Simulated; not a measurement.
Lr4+, configuration [Xe] 4f14 5d10 5f13.25 6s1.75 6p6 (fractional occupations, a model configuration).

Calculated with a radial shooting solver on a logarithmic mesh with Libxc functionals: Dirac Kohn-Sham, PBE, spin-unpolarised, spherical densities, finite nucleus; open shells fill j = l - 1/2 first; Fermi nuclear charge, rms radius 5.95 fm (estimated from 0.836 A^(1/3) + 0.57 fm).

Energy parts (eV):
| part | energy |
|---|---|
| total | -1026489.46 |
| kinetic | 1350936.20 |
| electron-nucleus | -2733248.80 |
| Hartree | 371959.49 |
| exchange-correlation | -16136.35 |

Orbitals (lengths in bohr, moments of r in powers of bohr):
orbital  occ.  eigenvalue (eV)       <r^4>      <r>
1s1/2       2        -153295.3   1.047e-07  0.01143
2s1/2       2        -29982.29  0.00001332  0.04704
2p1/2       2        -29084.76   7.271e-06  0.03733
2p3/2       4        -22254.70  0.00001720  0.04918
3s1/2       2        -7861.866   0.0004737   0.1234
3p1/2       2        -7437.412   0.0003909   0.1149
3p3/2       4        -5818.021   0.0007288   0.1361
3d3/2       4        -5151.534   0.0004474   0.1165
3d5/2       6        -4848.015   0.0005293   0.1225
4s1/2       2        -2160.346    0.009119   0.2656
4p1/2       2        -1959.667    0.008985   0.2620
4p3/2       4        -1514.260     0.01551   0.3018
4d3/2       4        -1198.717     0.01527   0.2947
4d5/2       6        -1121.105     0.01757   0.3059
4f5/2       6        -705.3615     0.01574   0.2872
4f7/2       8        -683.4247     0.01682   0.2926
5s1/2       2        -538.5154      0.1442   0.5360
5p1/2       2        -453.7408      0.1638   0.5499
5p3/2       4        -335.3857      0.2868   0.6325
5d3/2       4        -211.4551      0.4257   0.6857
5d5/2       6        -194.0890      0.4996   0.7133
5f5/2       6         -55.9237       2.132   0.9428
5f7/2    7.25         -53.1411       2.417   0.9696
6s1/2    1.75        -112.3268       3.224    1.161
6p1/2       2         -85.8383       4.798    1.272
6p3/2       4         -65.9103       9.537    1.511

The highest occupied level is 5f7/2 at -53.141 eV. Summed over all electrons, <r^2> = 43.20 bohr^2, which gives a Langevin (diamagnetic) susceptibility term of -34.2 x 10^-6 cm^3/mol. The electron density at the nucleus is 1.574e+07 e/bohr^3.

Run time: the run behind this took 0.26 s (wall time) on one thread (processor not recorded).
